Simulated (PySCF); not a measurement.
Property card for C4H13Al2N ([(Me)2Al]2NH)

[(Me)2Al]2NH, C4H13Al2N.
Z-matrix (Å and degrees, PBE0-D3(BJ)/def2-SVP geometry), rows numbered from 1:
```
Al
C   1  1.9578
C   1  1.9623  2  121.62
N   1  1.7994  2  120.29  3   179.28
Al  4  1.7988  1  133.54  2    -0.65
C   5  1.9606  4  119.13  1   179.57
C   5  1.9603  4  119.64  1     0.20
H   2  1.1029  1  110.91  3    40.00
H   2  1.1004  1  113.87  3   161.97
H   2  1.1045  1  110.45  3   -77.39
H   3  1.1039  1  111.49  2  -119.87
H   3  1.1036  1  111.53  2   121.54
H   3  1.1017  1  112.54  2     0.71
H   4  1.0210  1  113.42  2  -179.98
H   6  1.1039  5  110.70  4  -118.74
H   6  1.1039  5  110.93  4   123.82
H   6  1.1016  5  113.80  4     2.42
H   7  1.1040  5  111.17  4    68.00
H   7  1.1026  5  112.28  4   -51.10
H   7  1.1016  5  111.91  4  -172.35
```

**PBE0-D3(BJ)/def2-SVP geometry optimisation, gas phase (PySCF)**

```yaml
Rotational_constants_A_B_C: 2.662, 0.862, 0.662 GHz
```

From B3LYP/def2-SVPD ground state and vertical TDDFT (core frozen in the response) (PySCF):

```yaml
Dipole_moment: 0.40 D
HOMO_energy: -7.28 eV
LUMO_energy: -0.64 eV
HOMO–LUMO_gap: 6.64 eV
Lowest_singlet_excitation: 5.78 eV (215 nm, f = 0.055)
Strongest_line_among_the_15_lowest_singlet_transitions: S6 at 6.12 eV (202 nm, f = 0.229)
Lowest_triplet_excitation_Tamm–Dancoff: 5.50 eV
Static_isotropic_polarisability: 111.3 au
Electronic_spatial_extent_⟨r²⟩_about_the_centre_of_nuclear_charge: 1781 bohr²
```

**B3LYP/pcSseg-1 (pcSseg-2 on Al) ground state and GIAO shieldings, non-relativistic (PySCF)**

```yaml
13C_chemical_shifts_computed_TMS_as_zero_by_class: -11.1 (C2/C3/C6/C7) ppm
1H_chemical_shifts_computed_TMS_as_zero_by_class: 2.19 (H14), -0.45 (H8/H9/H10/H11/H12/H13/H15/H16/H17/H18/H19/H20) ppm
Isotropic_shieldings_of_nuclei_other_than_C_and_H_by_class: 162 (N4), 306 (Al1/Al5) ppm
```

delta-SCF UKS SCAN, pcX-2 on the ionised atom, pcseg-1 elsewhere, spin-free X2C (PySCF):

```yaml
Core_binding_energies: C1s 289.4 (C2/C3/C6/C7), N1s 402.8 (N4), Al1s 1565.7 (Al1/Al5) eV
```

Monoisotopic mass from the formula: 129.0679 u.

The principal polarisabilities are 88.1, 115.6 and 130.2 au; their mean is the isotropic value. The polarisability is 16.49 Å³ as a volume (1 au = 0.148185 Å³), or 1.59 au for each of the 70 electrons. No computed singlet falls in the visible range (750 to 380 nm, 1.65 to 3.26 eV); S1 lies 2.52 eV above its blue end. The 15 singlets span 5.78 to 7.15 eV, and their oscillator strengths add up to 0.63. The largest Löwdin shares of the LUMO are 0.32 on Al5, 0.31 on Al1 and 0.04 on N4. The vertical singlet–triplet gap S1 − T1 is 0.28 eV (TDDFT singlet less Tamm–Dancoff triplet). S1 lies 0.86 eV below the HOMO–LUMO gap.

 NMR classes are plain means over equivalent atoms (diastereotopic ones count apart unless rotation or inversion swaps them), as if these changed places fast; in this geometry the members of some classes differ.

Time and hardware: 4 timed runs behind this (inputs of 20 atoms) took 31 s to 3.3 min of wall time each, on one thread of AMD EPYC 7B13. Among them: B3LYP/pcSseg-1 Al:pcSseg-2 NMR shielding, 31 s; TDDFT B3LYP/def2-SVPD, 62 s; PBE0-D3(BJ)/def2-SVP geometry optimisation, 3.3 min. This isn't a like-for-like benchmark. The hosts were shared with other jobs.
